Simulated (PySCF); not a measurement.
Isomers of C3H5Cl3OSi.

All values: B3LYP/def2-SVPD (PySCF) at GFN2-xTB geometries, gas phase, one conformer each. Core orbitals are frozen in the response; Δα² is half the sum of the squared differences of the principal polarisabilities.

**Question.** Rank by dipole moment, highest first.
A. `[O:1]=[C:2]([SiH3:3])[CH2:4][C:5]([Cl:6])([Cl:7])[Cl:8]` with O1–C2–C4–C5 114°
B. `[O:1]=[CH:2][CH2:3][SiH2:4][C:5]([Cl:6])([Cl:7])[Cl:8]` with O1–C2–C3–Si4 -87°, C2–C3–Si4–C5 -173°
C. `[SiH3:1][O:2]/[C:3](=[CH:4]\[Cl:5])[CH:6]([Cl:7])[Cl:8]` with Si1–O2–C3–C4 8°, O2–C3–C6–Cl7 102°
D. `[CH3:1][Si@H:2]([CH:3]=[O:4])[C:5]([Cl:6])([Cl:7])[Cl:8]` with C1–Si2–C3–O4 63°
E. `[SiH3:1][O:2]/[C:3](=[CH:4]/[Cl:5])[CH:6]([Cl:7])[Cl:8]` with Si1–O2–C3–C4 -155°, O2–C3–C6–Cl7 61°

**Answer.** A (2.05 D), B (1.69 D), D (1.52 D), C (1.37 D), E (0.80 D).

**Question.** Rank by HOMO energy, lowest first.
A. `[O:1]=[CH:2][SiH2:3][CH2:4][C:5]([Cl:6])([Cl:7])[Cl:8]` with O1–C2–Si3–C4 2°, C2–Si3–C4–C5 -172°
B. `[O:1]=[CH:2][C@H:3]([SiH3:4])[C:5]([Cl:6])([Cl:7])[Cl:8]` with O1–C2–C3–Si4 -81°
C. `[SiH3:1][O:2]/[C:3](=[CH:4]\[Cl:5])[CH:6]([Cl:7])[Cl:8]` with Si1–O2–C3–C4 8°, O2–C3–C6–Cl7 102°

**Answer.** B (-7.67 eV), A (-7.10 eV), C (-6.86 eV).

All values together:

```json
{"SMILES": "O=C[C@H]([SiH3])C(Cl)(Cl)Cl", "μ (D)": "2.04", "HOMO (eV)": "-7.67", "LUMO (eV)": "-1.74", "α (Å³)": "15.80", "Δα (Å³)": "2.28"}
{"SMILES": "[SiH3]O/C(=C\\Cl)C(Cl)Cl", "μ (D)": "1.37", "HOMO (eV)": "-6.86", "LUMO (eV)": "-1.27", "α (Å³)": "15.98", "Δα (Å³)": "3.73"}
{"SMILES": "O=C[SiH2]CC(Cl)(Cl)Cl", "μ (D)": "1.98", "HOMO (eV)": "-7.10", "LUMO (eV)": "-2.09", "α (Å³)": "16.01", "Δα (Å³)": "3.70"}
{"SMILES": "O=CC[SiH2]C(Cl)(Cl)Cl", "μ (D)": "1.69", "HOMO (eV)": "-7.59", "LUMO (eV)": "-1.64", "α (Å³)": "16.08", "Δα (Å³)": "3.52"}
{"SMILES": "C[Si@H](C=O)C(Cl)(Cl)Cl", "μ (D)": "1.52", "HOMO (eV)": "-7.13", "LUMO (eV)": "-2.19", "α (Å³)": "15.92", "Δα (Å³)": "2.34"}
{"SMILES": "O=C([SiH3])CC(Cl)(Cl)Cl", "μ (D)": "2.05", "HOMO (eV)": "-7.15", "LUMO (eV)": "-2.18", "α (Å³)": "15.92", "Δα (Å³)": "4.00"}
{"SMILES": "[SiH3]O/C(=C/Cl)C(Cl)Cl", "μ (D)": "0.80", "HOMO (eV)": "-6.91", "LUMO (eV)": "-1.29", "α (Å³)": "16.32", "Δα (Å³)": "5.49"}
```

Conformers: `[O:1]=[CH:2][C@H:3]([SiH3:4])[C:5]([Cl:6])([Cl:7])[Cl:8]` with O1–C2–C3–Si4 -81°; `[SiH3:1][O:2]/[C:3](=[CH:4]\[Cl:5])[CH:6]([Cl:7])[Cl:8]` with Si1–O2–C3–C4 8°, O2–C3–C6–Cl7 102°; `[O:1]=[CH:2][SiH2:3][CH2:4][C:5]([Cl:6])([Cl:7])[Cl:8]` with O1–C2–Si3–C4 2°, C2–Si3–C4–C5 -172°; `[O:1]=[CH:2][CH2:3][SiH2:4][C:5]([Cl:6])([Cl:7])[Cl:8]` with O1–C2–C3–Si4 -87°, C2–C3–Si4–C5 -173°; `[CH3:1][Si@H:2]([CH:3]=[O:4])[C:5]([Cl:6])([Cl:7])[Cl:8]` with C1–Si2–C3–O4 63°; `[O:1]=[C:2]([SiH3:3])[CH2:4][C:5]([Cl:6])([Cl:7])[Cl:8]` with O1–C2–C4–C5 114°; `[SiH3:1][O:2]/[C:3](=[CH:4]/[Cl:5])[CH:6]([Cl:7])[Cl:8]` with Si1–O2–C3–C4 -155°, O2–C3–C6–Cl7 61°.

Timing: 7 timed runs behind this (TDDFT B3LYP/def2-SVPD; inputs of 13 atoms) needed 41 s to 1.7 min of wall time each (median 90 s), on one thread of Arm Neoverse N1 or Arm Neoverse V2. The hosts were shared with other jobs, which can slow a run.
